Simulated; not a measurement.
Species: Es27+. Configuration: [Xe] 4f14 5d4 (the NIST ground configuration).

Method: scalar-relativistic Kohn-Sham, PBEsol, spin-polarised, spherical densities, finite nucleus; open shells are filled with parallel spins first (spin-orbit coupling, left out, can overturn this in heavy ions); Fermi nuclear charge, rms radius 5.85 fm (estimated from 0.836 A^(1/3) + 0.57 fm); computed with a radial shooting solver on a logarithmic mesh with Libxc functionals.

Energy parts (Ry):
| part | energy |
|---|---|
| total | -66995.7240 |
| kinetic | 81525.1592 |
| electron-nucleus | -168172.1106 |
| Hartree | 20656.4622 |
| exchange-correlation | -1005.2347 |

Orbitals (lengths in bohr, moments of r in powers of bohr; r(max) is where P^2 peaks; r(90%) holds 90 % of the orbital's charge):
1s up: occ. 1; eigenvalue (Ry) -10266.15; <r^4> 1.313e-07; <1/r> 140.8; r(90%) 0.0228; r(max) 0.007068
1s down: occ. 1; eigenvalue (Ry) -10266.15; <r^4> 1.313e-07; <1/r> 140.8; r(90%) 0.0228; r(max) 0.007068
2s up: occ. 1; eigenvalue (Ry) -2019.354; <r^4> 0.00001729; <1/r> 33.25; r(90%) 0.0802; r(max) 0.04298
2s down: occ. 1; eigenvalue (Ry) -2019.254; <r^4> 0.00001729; <1/r> 33.25; r(90%) 0.0802; r(max) 0.04298
2p up: occ. 3; eigenvalue (Ry) -1641.575; <r^4> 0.00001707; <1/r> 26.56; r(90%) 0.0799; r(max) 0.03757
2p down: occ. 3; eigenvalue (Ry) -1641.486; <r^4> 0.00001707; <1/r> 26.56; r(90%) 0.0799; r(max) 0.03757
3s up: occ. 1; eigenvalue (Ry) -561.0011; <r^4> 0.0006065; <1/r> 12.17; r(90%) 0.194; r(max) 0.1223
3s down: occ. 1; eigenvalue (Ry) -560.9518; <r^4> 0.0006064; <1/r> 12.17; r(90%) 0.194; r(max) 0.1223
3p up: occ. 3; eigenvalue (Ry) -457.8186; <r^4> 0.0007675; <1/r> 10.32; r(90%) 0.207; r(max) 0.1269
3p down: occ. 3; eigenvalue (Ry) -457.7660; <r^4> 0.0007673; <1/r> 10.32; r(90%) 0.207; r(max) 0.1269
3d up: occ. 5; eigenvalue (Ry) -378.2318; <r^4> 0.0005980; <1/r> 9.482; r(90%) 0.195; r(max) 0.1041
3d down: occ. 5; eigenvalue (Ry) -378.1528; <r^4> 0.0005979; <1/r> 9.482; r(90%) 0.195; r(max) 0.1041
4s up: occ. 1; eigenvalue (Ry) -186.6540; <r^4> 0.01162; <1/r> 5.358; r(90%) 0.404; r(max) 0.2707
4s down: occ. 1; eigenvalue (Ry) -186.5612; <r^4> 0.01161; <1/r> 5.357; r(90%) 0.404; r(max) 0.2707
4p up: occ. 3; eigenvalue (Ry) -152.8328; <r^4> 0.01664; <1/r> 4.624; r(90%) 0.443; r(max) 0.2926
4p down: occ. 3; eigenvalue (Ry) -152.7438; <r^4> 0.01660; <1/r> 4.624; r(90%) 0.443; r(max) 0.2927
4d up: occ. 5; eigenvalue (Ry) -122.3987; <r^4> 0.02009; <1/r> 4.182; r(90%) 0.467; r(max) 0.2945
4d down: occ. 5; eigenvalue (Ry) -122.2928; <r^4> 0.02001; <1/r> 4.184; r(90%) 0.466; r(max) 0.2946
4f up: occ. 7; eigenvalue (Ry) -91.59970; <r^4> 0.01960; <1/r> 3.858; r(90%) 0.466; r(max) 0.2510
4f down: occ. 7; eigenvalue (Ry) -91.49005; <r^4> 0.01944; <1/r> 3.860; r(90%) 0.465; r(max) 0.2510
5s up: occ. 1; eigenvalue (Ry) -79.87836; <r^4> 0.1603; <1/r> 2.583; r(90%) 0.775; r(max) 0.5425
5s down: occ. 1; eigenvalue (Ry) -79.43744; <r^4> 0.1591; <1/r> 2.593; r(90%) 0.774; r(max) 0.5412
5p up: occ. 3; eigenvalue (Ry) -68.11279; <r^4> 0.2379; <1/r> 2.266; r(90%) 0.856; r(max) 0.5983
5p down: occ. 3; eigenvalue (Ry) -67.60656; <r^4> 0.2372; <1/r> 2.272; r(90%) 0.856; r(max) 0.5969
5d up: occ. 4; eigenvalue (Ry) -56.50525; <r^4> 0.3409; <1/r> 2.023; r(90%) 0.940; r(max) 0.6470
5d down: occ. 0; eigenvalue (Ry) -55.97827; <r^4> 0.3418; <1/r> 2.026; r(90%) 0.941; r(max) 0.6457

The highest occupied level is 5d up at -768.79 eV. The density falls to 0.001 e/bohr^3 at r = 1.52 bohr. For comparison, the ionisation energy in NIST's Atomic Spectra Database is 790 eV (theoretical). In exact Kohn-Sham theory the highest level is minus the ionisation energy, but local and semilocal functionals leave it too shallow, through self-interaction and a potential that decays too fast; potentials with the right tail come closer. The spin density at the nucleus is -175.5 e/bohr^3 (1s -6.3, 2s -43.5, 3s 5.3, 4s 30.7, 5s -161.7). The electron density at the nucleus is 1.254e+07 e/bohr^3 (large components only). Spin moment in Bohr magnetons: 4. Summed over all electrons, <r^2> = 9.026 bohr^2, which gives a Langevin (diamagnetic) susceptibility term of -7.15 x 10^-6 cm^3/mol.

The run behind this took 0.25 s of wall time on one thread (processor not recorded).
